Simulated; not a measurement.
Results of a calculation; reference values are marked as such.
Species: the californium ion Cf27+. Configuration: [Xe] 4f14 5d3. Level of theory: non-relativistic Kohn-Sham, TPSS, spin-polarised, spherical densities, point nucleus; open shells are filled with parallel spins first (spin-orbit coupling, left out, can overturn this in heavy ions); meta-GGA in the generalised Kohn-Sham scheme; relativity is left out, which matters for an element this heavy (a radial shooting solver on a logarithmic mesh with Libxc functionals).

Normalised radial functions P(r) = r R(r), r in bohr:

r,5d up
0.0006681,0.0000
0.0008699,0.0000
0.001133,0.0000
0.001475,0.0001
0.001921,0.0001
0.002501,0.0003
0.003256,0.0006
0.00424,0.0012
0.005521,0.0025
0.00719,0.0053
0.009362,0.0108
0.01219,0.0219
0.01587,0.0428
0.02067,0.0810
0.02691,0.1461
0.03505,0.2478
0.04563,0.3867
0.05942,0.5378
0.07737,0.6318
0.1007,0.5554
0.1312,0.2117
0.1708,-0.3482
0.2224,-0.8221
0.2896,-0.7771
0.3771,-0.0500
0.4911,0.9444
0.6395,1.4694
0.8327,1.1881
1.084,0.5488
1.412,0.1361
1.838,0.0155

5d up: eigenvalue -757.97 eV, 2 radial nodes at r = 0.146, 0.382 bohr, <r> = 0.677 bohr, 90 % of the charge inside 0.955 bohr.

Cost: the calculation behind this took 0.19 s of wall time on one thread (processor not recorded).
